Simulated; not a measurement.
Q: The mean radii <r> (bohr) of the occupied orbitals of an atom or ion are listed with their occupations. All-electron calculation, Dirac Kohn-Sham, RPBE, spin-unpolarised, spherical densities, point nucleus. Program: a radial shooting solver on a logarithmic mesh with Libxc functionals.

orbital  occ.      <r>
1s1/2       2  0.01503
2s1/2       2  0.06248
2p1/2       2  0.05102
2p3/2       4  0.06045
3s1/2       2   0.1625
3p1/2       2   0.1532
3p3/2       4   0.1703
3d3/2       4   0.1475
3d5/2       6   0.1526
4s1/2       2   0.3563
4p1/2       2   0.3563
4p3/2       4   0.3915
4d3/2       4   0.3923
4d5/2       6   0.4033
4f5/2       6   0.4043
4f7/2       8   0.4101
5s1/2       2   0.7694
5p1/2       2   0.8114
5p3/2       4   0.8950
5d3/2       4    1.052
5d5/2       6    1.086
6s1/2       2    1.781
6p1/2       2    2.019
6p3/2       1    2.235

Name the element and its charge. Open shells, if any, fill j = l - 1/2 first.

A: Z = 86, radon, charge +3: Rn3+ in [Hg] 6p3. The 1s radius gives Z: for a bare nucleus <r> = (2 gamma + 1)/(2Z) with gamma = sqrt(1 - (Z/c)^2), 0.01487 bohr for Z = 86, and screening makes it slightly larger (0.01503 here). The occupations add up to 83, and the charge is Z minus that.

The calculation behind this needed 0.18 s of wall time on one thread of Arm Neoverse V2. The host was shared with other jobs.
